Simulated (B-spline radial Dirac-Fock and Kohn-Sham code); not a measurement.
# Binding energies of Pd⁴⁺

System: palladium as Pd⁴⁺, [Kr] 4d6, inside a Watson sphere of charge -4 and radius 2.4 Å (a model of the Madelung potential; inside it an electron's potential energy is raised by 24.0 eV); nuclear rms radius 4.5318 fm (A = 106).

The computed values come from a radial atomic solver: Dirac-Fock ΔSCF + Breit + QED. The model has no electron correlation. Energies are counted from the vacuum level.

All terms are in eV, carry their sign (relaxation lowers the binding energy) and add up to the binding energy; ⟨r⟩ is the mean radius of the orbital in the initial state.

```
  subshell  −ε (Koopmans)  relaxation   Gaunt  retardation  self-energy  vacuum polarisation  binding energy  ⟨r⟩ (bohr)
    K (1s)        24530.0      -59.39  -52.72         4.06       -27.94                 3.46         24397.4       0.032
   L1 (2s)         3696.2      -30.11   -4.54         0.24        -3.32                 0.38          3658.8       0.138
L2 (2p1/2)         3420.0      -33.26   -8.24         0.91         0.27                -0.01          3379.7       0.117
L3 (2p3/2)         3259.8      -32.32   -5.90         1.06        -0.04                -0.02          3222.5       0.122
   M1 (3s)          732.3      -10.88   -0.58         0.01        -0.64                 0.07           720.3       0.377
M2 (3p1/2)          622.1      -11.22   -1.16         0.12         0.05                 0.00           609.8       0.370
M3 (3p3/2)          593.2      -10.86   -0.75         0.15         0.00                -0.01           581.7       0.380
M4 (3d3/2)          399.6      -12.18   -0.27         0.01         0.06                 0.00           387.2       0.355
M5 (3d5/2)          393.9      -11.99   -0.09         0.01         0.04                 0.00           381.9       0.358
   N1 (4s)          139.2       -2.30   -0.09         0.00        -0.12                 0.01           136.7       0.938
N2 (4p1/2)          101.8       -2.05   -0.17         0.02         0.01                 0.00           99.60       1.000
N3 (4p3/2)          96.88       -1.92   -0.10         0.02         0.00                 0.00           94.89       1.025
 N4,5 (4d)          41.23       -1.23    0.01         0.00         0.01                 0.00           40.01       1.252
```

For the deepest level, K (1s), the Breit terms make up -0.199 % of the binding energy, QED -0.100 % and orbital relaxation -0.243 %.
